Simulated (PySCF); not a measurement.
Ground-state electric properties of a mixed set of molecules.

All values: B3LYP/def2-SVPD (PySCF) at GFN2-xTB geometries, gas phase, one conformer each. Core orbitals are frozen in the response; Δα² is half the sum of the squared differences of the principal polarisabilities.

Task: Rank by HOMO–LUMO gap, lowest first.
A. `FCCCC(F)F` (C4H7F3)
B. `O=Cc1nncs1` (C3H2N2OS)
C. `C=CO` (C2H4O)
D. `O=C1C[SiH2]O[SiH2]1` (C2H6O2Si2)

Result: B (4.65 eV), D (4.89 eV), C (6.61 eV), A (9.43 eV).

Task: Rank by polarisability anisotropy Δα, highest first.
A. `[F:1][CH2:2][CH2:3][CH2:4][CH:5]([F:6])[F:7]` with F1–C2–C3–C4 -69°, C2–C3–C4–C5 76°, C3–C4–C5–F6 67°
B. `[O:1]=[CH:2][c:3]1[n:4][n:5][cH:6][s:7]1` with O1–C2–C3–N4 180°
C. `[O:1]=[C:2]1[CH2:3][SiH2:4][O:5][SiH2:6]1` with O1–C2–C3–Si4 150°, C2–C3–Si4–O5 21°, C3–Si4–O5–Si6 -9°, Si4–O5–Si6–C2 -4°

Result: B (6.52 Å³), C (2.70 Å³), A (1.17 Å³).

Task: Rank by dipole moment, lowest first.
A. `[O:1]=[CH:2][c:3]1[n:4][n:5][cH:6][s:7]1` with O1–C2–C3–N4 180°
B. `[O:1]=[C:2]1[CH2:3][SiH2:4][O:5][SiH2:6]1` with O1–C2–C3–Si4 150°, C2–C3–Si4–O5 21°, C3–Si4–O5–Si6 -9°, Si4–O5–Si6–C2 -4°
C. `[F:1][CH2:2][CH2:3][CH2:4][CH:5]([F:6])[F:7]` with F1–C2–C3–C4 -69°, C2–C3–C4–C5 76°, C3–C4–C5–F6 67°
D. `[CH2:1]=[CH:2][OH:3]` with C1–C2–O3–H 180°

Result: D (1.82 D), B (2.12 D), A (2.28 D), C (3.47 D).

All values together:

| SMILES | formula | μ (D) | HOMO (eV) | LUMO (eV) | α (Å³) | Δα (Å³) | electrons | α per electron (Å³) |
| --- | --- | --- | --- | --- | --- | --- | --- | --- |
| C=CO | C2H4O | 1.82 | -6.60 | 0.01 | 4.74 | 2.60 | 24 | 0.197 |
| FCCCC(F)F | C4H7F3 | 3.47 | -9.16 | 0.27 | 7.81 | 1.17 | 58 | 0.135 |
| O=Cc1nncs1 | C3H2N2OS | 2.28 | -7.82 | -3.17 | 10.23 | 6.52 | 58 | 0.176 |
| O=C1C[SiH2]O[SiH2]1 | C2H6O2Si2 | 2.12 | -6.65 | -1.76 | 11.27 | 2.70 | 62 | 0.182 |

Conformers: `[CH2:1]=[CH:2][OH:3]` with C1–C2–O3–H 180°; `[F:1][CH2:2][CH2:3][CH2:4][CH:5]([F:6])[F:7]` with F1–C2–C3–C4 -69°, C2–C3–C4–C5 76°, C3–C4–C5–F6 67°; `[O:1]=[CH:2][c:3]1[n:4][n:5][cH:6][s:7]1` with O1–C2–C3–N4 180°; `[O:1]=[C:2]1[CH2:3][SiH2:4][O:5][SiH2:6]1` with O1–C2–C3–Si4 150°, C2–C3–Si4–O5 21°, C3–Si4–O5–Si6 -9°, Si4–O5–Si6–C2 -4°.

Time and hardware: 4 timed runs behind this (TDDFT B3LYP/def2-SVPD; inputs of 7 to 14 atoms) took 3.1 to 48 s of wall time each, on one thread of Arm Neoverse V1 (where recorded). Some hosts were shared with other jobs.
